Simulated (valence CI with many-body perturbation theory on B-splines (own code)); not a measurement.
Results of a calculation; reference values are marked as such.
**Sensitivity of CI+MBPT for Cn⁷³⁺**

Level of theory: configuration interaction combined with many-body perturbation theory (CI+MBPT): three valence electrons over a frozen Dirac-Fock core [Kr], radial functions for each j: 6 s, 6 p, 5 d, 5 f, 1 g, with the one-electron correlation potential Σ1 (screened to all orders), the two-electron term Σ2, the three-electron term Σ3, Breit, model QED; selected single and double excitations, second order for the rest, scaled by the run's own slope (own B-spline code, finite nucleus).

No measured spectrum was set against this ion. As an estimate, large intervals hold to a few tenths of a per cent, small ones and those within an open d or f shell to about a per cent. The list stops below the first excitations out of the core. Only levels of the ground parity were solved; by the run's estimate the other parity begins above the list, which can be wrong where configurations are misplaced. The start configuration was taken from a lighter ion of the sequence.

The reference run has the lowest level (4d3/2^3) J=3/2 and an ionisation energy of 5688.14 eV. Its largest variational space holds 2174 state functions.

Levels are named by their leading jj configuration (3d3/2^4 stands for four electrons in 3d with j = 3/2), which in mixed levels can hold well under half, so a name can repeat and another be missing. Letters in brackets count levels of one name in rising energy.

Changed runs:
A. natural orbitals for correlation on → off
B. size limit of the variational space 10000 → 3000; factor on the speed of light 1 → 100; QED terms on → off; second order for the rest on → off
C. correlating orbitals by l 3 3 3 3 1 → 4 4 3 0 0
D. correlating orbitals by l 3 3 3 3 1 → 2 2 1 1 0; natural orbitals for correlation on → off (bad on purpose)

Excitation energies of the reference run in cm⁻¹, and shifts in cm⁻¹:

| Level | Reference | A | C | D |
| --- | --- | --- | --- | --- |
| (4d3/2^2 4d5/2) J=5/2 [a] | 1241710 | -507 | -602 | -767 |
| (4d3/2^2 4d5/2) J=3/2 | 1271330 | -343 | -216 | -380 |
| (4d3/2^2 4d5/2) J=9/2 | 1298750 | -394 | -63 | -221 |
| (4d3/2^2 4d5/2) J=1/2 | 1303770 | -165 | +170 | +0.3 |
| (4d3/2^2 4d5/2) J=7/2 | 1303790 | -320 | -27 | -191 |
| (4d3/2^2 4d5/2) J=5/2 [b] | 1443780 | +423 | +1073 | +959 |
| Ionisation energy (eV) | 5688.14 | -0.17 | -0.16 | -0.23 |

Run B ends with another lowest level, (4d3/2^2 4d5/2) J=3/2, and an ionisation energy of 5533.95 eV.

Run times: 5 timed runs behind this took 26 to 33 s of wall time each (median 30 s), on one thread of Arm Neoverse V1. The hosts were shared, so the times are rough.
